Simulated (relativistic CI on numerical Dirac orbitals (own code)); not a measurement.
**Radial parameters of Ac LI**

Computed by Dirac-Coulomb-Breit CI, orbitals from a KLI potential per configuration, QED by a radiative potential, unscaled Slater integrals (own radial code, finite nucleus).

Slater integrals F^k, G^k are unscaled and averaged over j, outside the closed core [Ar] 3d10; ζ comes from projecting the Hamiltonian with its Breit term on Σ l·s of the shell.

- 4s2.4p6.4d3: F^2(4d,4d) = 310500, F^4(4d,4d) = 211660, ζ(4d) = 160340 cm⁻¹; <r>(4d) = 0.3212, <r^2>(4d) = 0.1181 (bohr units).
- 4s2.4p6.4d2.4f: F^2(4d,4d) = 310320, F^4(4d,4d) = 211530, ζ(4d) = 160170, F^2(4d,4f) = 314050, F^4(4d,4f) = 203600, G^1(4d,4f) = 305440, G^3(4d,4f) = 215910, G^5(4d,4f) = 160280, ζ(4f) = 32638 cm⁻¹; <r>(4d) = 0.3214, <r^2>(4d) = 0.1182, <r>(4f) = 0.2952, <r^2>(4f) = 0.09826 (bohr units).
- 4s2.4p5.4d4: ζ(4p) = 1.3127e+06, F^2(4d,4d) = 310440, F^4(4d,4d) = 211610, F^2(4p,4d) = 309850, G^1(4p,4d) = 381210, G^3(4p,4d) = 244800, ζ(4d) = 159860 cm⁻¹; <r>(4p) = 0.3218, <r^2>(4p) = 0.1176, <r>(4d) = 0.3212, <r^2>(4d) = 0.1181 (bohr units).

Give the Racah parameters of the d shell in 4s2.4p6.4d3.

B = F²/49 − 5F⁴/441 = 3937 cm⁻¹ and C = 35F⁴/441 = 16798 cm⁻¹.

Averages of the first 10 configurations, taken without configuration mixing, which lowers the lowest level and can move excited configurations by several eV; other configurations of the list can lie among them:

```json
{"Configuration": "4s2.4p6.4d3", "Parity": "even", "States": "120", "Average energy above the lowest level (eV)": "92.8"}
{"Configuration": "4s2.4p6.4d2.4f", "Parity": "odd", "States": "630", "Average energy above the lowest level (eV)": "383.7"}
{"Configuration": "4s2.4p5.4d4", "Parity": "odd", "States": "1260", "Average energy above the lowest level (eV)": "430.3"}
{"Configuration": "4s.4p6.4d4", "Parity": "even", "States": "420", "Average energy above the lowest level (eV)": "751.5"}
{"Configuration": "4s.4p6.4d3.4f", "Parity": "odd", "States": "3360", "Average energy above the lowest level (eV)": "1039.6"}
{"Configuration": "4s2.4p6.4d2.5s", "Parity": "even", "States": "90", "Average energy above the lowest level (eV)": "924.9"}
{"Configuration": "4s2.4p6.4d.4f.5s", "Parity": "odd", "States": "280", "Average energy above the lowest level (eV)": "1214.9"}
{"Configuration": "4s2.4p6.4d2.5p", "Parity": "odd", "States": "270", "Average energy above the lowest level (eV)": "1065.3"}
{"Configuration": "4s2.4p6.4d2.5d", "Parity": "even", "States": "450", "Average energy above the lowest level (eV)": "1221.3"}
{"Configuration": "4s2.4p5.4d3.5s", "Parity": "odd", "States": "1440", "Average energy above the lowest level (eV)": "1260.1"}
```

Cost: the calculation behind this needed 1.8 s of wall time on one thread of Intel Xeon Platinum 8375C (Ice Lake). The host was shared with other jobs, which can slow a run.
